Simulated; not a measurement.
Gas-phase electronic energies from the program, PBE0-D4/def2-TZVP geometries. CBS: MP2 limit from def2 TZ/QZ plus the TZ coupled-cluster correction, frozen cores. DFT in def2-TZVPP. B3LYP here is the variant with VWN-RPA as its local correlation; programs differ in this. Elements past krypton have def2 core potentials. For Hf outer-core shells are correlated without core-valence functions, which leaves a few kJ/mol of doubt a bond. Each species was taken in one conformer, which may not be the lowest.

`[F][Hf]([F])([Cl])[Cl]` + `CC(O)(F)CO` → `[OH][Hf]([F])([Cl])[Cl]` + `CC(O)(F)CF`  (formal exchange of groups at the Hf–F bond)

| level | ΔE (kcal/mol) | difference from CCSD(T)/CBS |
| --- | --- | --- |
| PBE-D4 | 10.5 | 1.3 |
| r2SCAN-D4 | 9.9 | 0.7 |
| PBE0-D4 | 9.9 | 0.7 |
| B3LYP-D4 | 9.2 | 0.0 |
| ωB97X-V | 9.5 | 0.3 |
| ωB97M-V | 9.3 | 0.1 |
| B2PLYP | 9.2 | 0.0 |
| PBE | 10.4 | 1.2 |
| r2SCAN | 9.8 | 0.6 |
| PBE0 | 9.8 | 0.6 |
| B3LYP | 9.0 | -0.2 |
| HF/def2-TZVPP | 7.5 | -1.7 |
| MP2/def2-TZVPP | 9.3 | 0.1 |
| SCS-MP2/def2-TZVPP | 9.0 | -0.2 |
| CCSD/def2-TZVPP | 8.9 | -0.3 |
| CCSD(T)/def2-TZVPP | 9.3 | 0.1 |
| HF/def2-QZVPP | 7.8 | -1.4 |
| MP2/def2-QZVPP | 9.4 | 0.2 |
| SCS-MP2/def2-QZVPP | 9.1 | -0.1 |
| HF/CBS(def2) | 7.9 | -1.3 |
| MP2/CBS(def2) | 9.2 | 0.0 |
| CCSD/CBS(def2) | 8.9 | -0.3 |
| CCSD(T)/CBS | 9.2 | 0 |

Largest T1 diagnostic among the species: 0.015.

In def2-TZVPP, CCSD(T) changes the Hartree–Fock value by +1.7 kcal/mol (the triples alone add +0.3 kcal/mol) and MP2 changes it by +1.8 kcal/mol.

CCSD(T)/CBS has its own doubt, a few kJ/mol and more with outer-core shells, so smaller differences from it don't rank the levels.

Wall-clock times of runs on species here (5 to 13 atoms): PBE-D4/def2-TZVPP single point (4 runs), 2.1 to 3.9 s each on 2 to 4 threads, plus one NVIDIA H100 GPU for one of the runs; PBE0-D4/def2-TZVP vibrational analysis (3 runs), 71 s to 3.3 min each on 2 to 4 threads. They ran on AMD EPYC 7R13 or Arm Neoverse V1 (where recorded). Some hosts and some GPUs were shared, so the times are rough. The program was a development build.
